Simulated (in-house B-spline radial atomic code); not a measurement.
**Solving the quasi-particle equation for 7s up of Cn6+**

Configuration [Rn] 5f14 6d5 7s1, highest spin, start PBE0; correlation leaves out the 16 deepest shells, empty levels kept to 294 hartree. Computed with an all-electron radial atomic-structure program (B-spline basis): all electrons, scalar-relativistic (spin-free one-electron X2C), finite nucleus, each spin shell either full or empty, empty states to l = 9 with an (l + 1/2)⁻⁴ tail; G0W0 by contour deformation at full frequency.

The configuration is carried over from the isoelectronic series.

At the mean-field level ε = -76.737 eV the matrix elements are Σx = -24.881 eV, v_xc = -21.723 eV and Σc(ε) = -1.171 eV, and the slope of the correlation self-energy is dΣc/dω = -0.0218. The quasi-particle energy solves E = ε + Σx − v_xc + Σc(E).

(1) What does the linearised equation give?

(2) How does that compare with the full solution and with static screening?

## Answers

(1) Z = 1/(1 − dΣc/dω) = 1/1.0218 = 0.9787. The first-order shift is Σx − v_xc + Σc(ε) = -24.881 − (-21.723) + (-1.171) = -4.329 eV, so E ≈ ε + Z × shift = -76.737 + 0.9787 × (-4.329) = -80.974 eV.

(2) Solving the equation at full frequency dependence gives E = -80.976 eV, where Σc = -1.080 eV and the weight is 0.979; the linearised value is off by 2 meV. Leaving Z out would give -81.066 eV. Static COHSEX puts -2.418 eV in place of Σc and gives -82.313 eV, 1.34 eV deeper.

The run behind this took 0.9 s of wall time on one thread of Intel Xeon 6975P-C (Granite Rapids). The host was shared, so the time is rough.
